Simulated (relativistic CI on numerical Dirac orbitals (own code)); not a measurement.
## The 54-electron sequence from Cm XLIII to Lr L

Computed by Dirac-Coulomb-Breit CI, separate exchange-only KLI orbitals for each configuration, model QED (radiative potential, 1s self-energy scaled to tabulated hydrogen-like ionisation energies), unscaled Slater integrals (own radial code, finite nucleus).

Configurations in the expansion (outside the closed core [Kr] 4d10 5s2): 4f⁶, 5p⁶, 4f⁵6s, 4f⁴6s². The list is cut by size and lacks configurations that can hold low levels.

Energies above each ion's lowest level, in eV. Levels are followed by their leading LS label, which can pass from one level to another where the coupling changes.

```tsv
Ion	4f⁶ ³P0	4f⁶ ⁵D1	4f⁶ ⁷F2	4f⁶ ³H6	4f⁶ ⁷F3	4f⁶ ⁷F4	4f⁶ ⁷F0
Cm XLIII	0	12.628	19.395	20.883	22.713	24.924	28.418
Bk XLIV	0	13.667	20.756	22.044	24.127	26.39	30.524
Cf XLV	0	14.757	22.16	23.254	25.58	27.894	32.735
Es XLVI	0	15.901	23.61	24.517	27.073	29.439	35.055
Fm XLVII	0	17.099	25.106	25.832	28.608	45.316	37.485
Md XLVIII	0	18.354	26.65	27.201	30.189	48.014	40.029
No XLIX	0	19.666	28.244	28.627	31.818	50.832	42.69
Lr L	0	21.038	47.268	30.111	51.123	53.773	45.47
```

The lowest level keeps the configuration 4f⁶ and J = 0 throughout.

Between Z = 100 and 103 the energy of 4f⁶ ⁵D1 follows a local power law Z^7.0. For orientation: electrostatic splittings inside a shell grow about linearly with the screened charge, excitations that change n as its square, and fine structure as its fourth power; written in Z itself the exponents are larger, since the screened charge grows faster in proportion.

For Cm XLIII NIST ASD gives another ground level, 4f8 7F6.

For Bk XLIV NIST ASD gives another ground level, 4f8 7F6.

For Cf XLV NIST ASD gives another ground level, 4f8 7F6.

For Es XLVI NIST ASD gives another ground level, 4f8 7F6.

For Fm XLVII NIST ASD gives another ground level, 4f8 7F6.

For Md XLVIII NIST ASD gives another ground level, 4f8 7F6.

For No XLIX NIST ASD gives another ground level, 4f8 7F6.

For Lr L NIST ASD gives another ground level, 4f8 7F6.

Run times: 8 timed runs behind this took 0.41 to 0.43 s of wall time each (median 0.41 s), on one thread (processor not recorded).
